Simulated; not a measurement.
**Ligand exchange: BBrF2 + C2H2ClF → BClF2 + C2H2BrF**

Gas-phase species: BBrF2 `FB(F)Br`, singlet; C2H2ClF (fluorochloroethylene) `C=C(F)Cl`, singlet; BClF2 (chlorodifluoroborane) `FB(F)Cl`, singlet; C2H2BrF `C=C(F)Br`, singlet. The partners trade Br for Cl: B–Br and C–Cl bonds give way to B–Cl and C–Br.

Shapes, held fixed at every level: PBE0-D4/def2-TZVP. Programs: an electronic-structure code. Electronic energies: no zero-point or thermal term.

(1) Estimate ΔE of this reaction.

## Answers

(1) The highest level, CCSD(T)/def2-TZVPP, gives ΔE = -14.2 kJ/mol; the levels span -14.4 to -11.3. The column of differences is taken from that level and isn't an error. No measured value is set beside it here. Relativity is left out for Br. Outer-core shells of Br are correlated, in sets that cover them unevenly.

```csv
level,kind,ΔE (kJ/mol),less CCSD(T)/def2-TZVPP
PBE-D4/def2-TZVPP,GGA,-11.3,+2.9
B3LYP-D4/def2-TZVPP,global hybrid,-13.1,+1.1
BHLYP-D4/def2-TZVPP,global hybrid,-12.7,+1.5
wB97M-V/def2-TZVPP,range-separated hybrid,-12.2,+2.0
B2PLYP/def2-TZVPP,double hybrid,-13.6,+0.6
CCSD/def2-SVP,coupled cluster or CI,-14.4,-0.2
CCSD(T)/def2-TZVPP,coupled cluster or CI,-14.2,0.0
```

Cost: 31 timed runs behind this (inputs of 4 to 6 atoms) took 0.55 to 73 s of wall time each (median 4.8 s), on 2 to 4 threads of Arm Neoverse N1 (where recorded), plus one NVIDIA H100 GPU for one of the runs. Some hosts and some GPUs were shared with other jobs. The program was a development build.
